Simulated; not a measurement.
H₉Si₄, charge +1, singlet, at a GFN2-xTB geometry (a state made from the parent by changing its charge); CCSD(T)/STO-3G.

The program was given this input:
Input:
```yaml
crystal:
  periodic: [false, false, false]
  atoms:
    - {symbol: Si, position_ang: [-0.68083034, 2.28875918, -0.02494311]}
    - {symbol: Si, position_ang: [-0.00341551, -0.00027584, 0.00687357]}
    - {symbol: Si, position_ang: [2.28921771, -0.55969711, 0.36701229]}
    - {symbol: Si, position_ang: [-1.60729921, -1.73017417, -0.34591088]}
    - {symbol: H, position_ang: [-0.05332715, 2.90115793, -1.19659514]}
    - {symbol: H, position_ang: [-0.21163880, 2.90455541, 1.21691080]}
    - {symbol: H, position_ang: [-2.14014748, 2.36088778, -0.12008547]}
    - {symbol: H, position_ang: [3.10039517, 0.26649167, -0.52776093]}
    - {symbol: H, position_ang: [2.48831740, -1.98171584, 0.08027516]}
    - {symbol: H, position_ang: [2.57458270, -0.26589372, 1.77184944]}
    - {symbol: H, position_ang: [-1.13656451, -2.95200198, 0.30822460]}
    - {symbol: H, position_ang: [-1.70060861, -1.90864935, -1.79505491]}
    - {symbol: H, position_ang: [-2.88842596, -1.30540053, 0.21979051]}
basis:
  gaussian:
    orbitals: STO-3G
total_charge: 1
magnetization: {spin_polarized: false}
correlation: {method: ccsd_t, electrons: outside_noble_gas}
accuracy: high
```

The log (banner, timings and long lists left out):

```
Functional definition: HF
892 factors; integrals over basis functions are off by at most 2.7e-9 eV
mean field evaluation 1: about -31224.1314 eV, gradient 1.4e1 eV
mean field evaluation 2: about -31224.1200 eV, gradient 1.4e1 eV
mean field evaluation 4: about -31225.2385 eV, gradient 8.0e-1 eV
mean field evaluation 8: about -31225.2416 eV, gradient 1.0e-6 eV
mean field evaluation 16: about -31225.2708 eV, gradient 1.4e-2 eV
mean field -31225.24160460 eV, -1147.5064637402 hartree, gradient 3.0e-8 eV, S^2 0.000000; 1 other end points of the search recorded, 0 dependent functions left out
20 core orbitals not correlated
reference -31225.24160460 eV, -1147.5064637402 hartree; 12, 12 occupied and 13, 13 virtual orbitals, 892 factors
second order -4.06708853 eV of doubles, -0.00000000 eV of singles
cycle   1  -5.25401992 eV  change    -1.2e0 eV  update   9.2e-2
cycle   2  -5.87313199 eV  change   -6.2e-1 eV  update   3.5e-2
cycle   3  -5.88862362 eV  change   -1.5e-2 eV  update   6.1e-3
cycle   4  -5.89164746 eV  change   -3.0e-3 eV  update   2.7e-3
cycle   5  -5.89197043 eV  change   -3.2e-4 eV  update   8.5e-4
cycle   6  -5.89150500 eV  change    4.7e-4 eV  update   2.2e-4
cycle   7  -5.89140464 eV  change    1.0e-4 eV  update   7.8e-5
cycle   8  -5.89143569 eV  change   -3.1e-5 eV  update   2.2e-5
cycle   9  -5.89143027 eV  change    5.4e-6 eV  update   6.2e-6
cycle  10  -5.89142566 eV  change    4.6e-6 eV  update   2.2e-6
cycle  11  -5.89142436 eV  change    1.3e-6 eV  update   1.1e-6
cycle  12  -5.89142501 eV  change   -6.4e-7 eV  update   5.5e-7
cycle  13  -5.89142553 eV  change   -5.2e-7 eV  update   2.0e-7
cycle  14  -5.89142544 eV  change    8.6e-8 eV  update   6.4e-8
cycle  15  -5.89142537 eV  change    7.5e-8 eV  update   3.3e-8
cycle  16  -5.89142534 eV  change    2.6e-8 eV  update   2.1e-8
cycle  17  -5.89142435 eV  change    9.9e-7 eV  update   1.3e-7
cycle  18  -5.89142398 eV  change    3.7e-7 eV  update   4.0e-8
cycle  19  -5.89142391 eV  change    7.6e-8 eV  update   1.0e-8
cycle  20  -5.89142390 eV  change    9.8e-9 eV  update   3.4e-9
cycle  21  -5.89142390 eV  change  -9.9e-11 eV  update   1.4e-9
perturbative correction -0.06176257 eV, -0.0022697326 hartree
Total energy: -31231.19479107 eV, -1147.7252393077 hartree
```
